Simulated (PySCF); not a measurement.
**[CuCl4]2-: what the settings change**

The complex [CuCl4]2- (charge -2) contains Cu(II), shell d9. The structure is a PBE0-D3(BJ)/def2-TZVP, IEF-PCM water geometry optimised for multiplicity 2; coordination distorted tetrahedral, point group D2d, metal–donor distances 2.28 Å.

```
5

Cu    0.000    0.000    0.000
Cl    0.778    1.518    1.518
Cl    0.778   -1.518   -1.518
Cl   -0.778   -1.518    1.518
Cl   -0.778    1.518   -1.518
```

Method (PySCF 2.14, density fitting): CASSCF(9,5) with orbitals averaged over all microstates of the shell, strongly contracted NEVPT2 on the averaged canonical orbitals; basis x2c-TZVPall on the metal, x2c-SVPall elsewhere; spin-free X2C; IEF-PCM water; spin-orbit coupling by state interaction with the mean-field operator over all roots.

Base run: NEVPT2 ground state 2B2, next 2E at 7077, then 2B1 at 7406 cm⁻¹, ζ 797 cm⁻¹, g 2.158 2.158 2.714, μeff(300 K) 2.11 μB.

Q: What happens with the basis x2c-TZVPall on all atoms?

A: NEVPT2 ground state 2B2, next 2E at 6869, then 2B1 at 7316 cm⁻¹, ζ 797 cm⁻¹, g 2.164 2.164 2.720, μeff(300 K) 2.12 μB. It took 14 s against 5.2 s on a shared host of the same kind.

No frequencies were computed for the optimised geometry. Ligand-hole states mix strongly into such Cu(II) halides; the d shell alone makes them too ionic, overstates g shifts and moments and can put the wrong state lowest. NEVPT2 lifts 2B1 from 4536 to 7406 cm⁻¹; on the d shell alone such lifts tend to overshoot.

Hardware for the timed runs behind this: one thread of Arm Neoverse V2. The machines were shared with other jobs.
